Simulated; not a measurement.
Results of a calculation; reference values are marked as such.
Initial-state core-level shifts of neutral mendelevium when its valence configuration changes from [Rn] 5f13 7s2. Code: a radial shooting solver on a logarithmic mesh with Libxc functionals. Model: Dirac Kohn-Sham, BLYP, spin-unpolarised, spherical densities, finite nucleus; open shells fill j = l - 1/2 first; Fermi nuclear charge, rms radius 5.89 fm (estimated from 0.836 A^(1/3) + 0.57 fm). Shifts are changes of the shell-averaged eigenvalues in eV (positive: less bound); the change of the density at the nucleus, which sets a Mossbauer isomer shift, is in e/bohr^3, on a base of 1.329e+07.

| valence | 2p | 3d | 4f | 5p | density at nucleus |
|---|---|---|---|---|---|
| 5f13 6d0.5 7s1.5 | +0.026 | +0.024 | +0.023 | +0.031 | -140 |
| 5f13.5 7s1.5 | +2.733 | +2.855 | +2.874 | +2.843 | -258 |
| 5f12.5 6d0.5 7s1.5 7p0.5 | -3.388 | -3.534 | -3.551 | -3.486 | +18 |
| 5f13 7p2 | -2.541 | -2.521 | -2.525 | -2.537 | -502 |
| 5f13 7s0.5 7p1.5 | -1.963 | -1.948 | -1.950 | -1.960 | -361 |
| 5f12.5 7s2 7p0.5 | -3.769 | -3.909 | -3.925 | -3.870 | +193 |
| 5f11 7s2 7p2 | -16.074 | -16.757 | -16.775 | -16.373 | +879 |
| 5f11.5 7s2 7p1.5 | -11.824 | -12.308 | -12.333 | -12.079 | +634 |

Run times: 9 timed runs behind this took 0.23 to 0.36 s of wall time each (median 0.24 s), on one thread (processor not recorded).
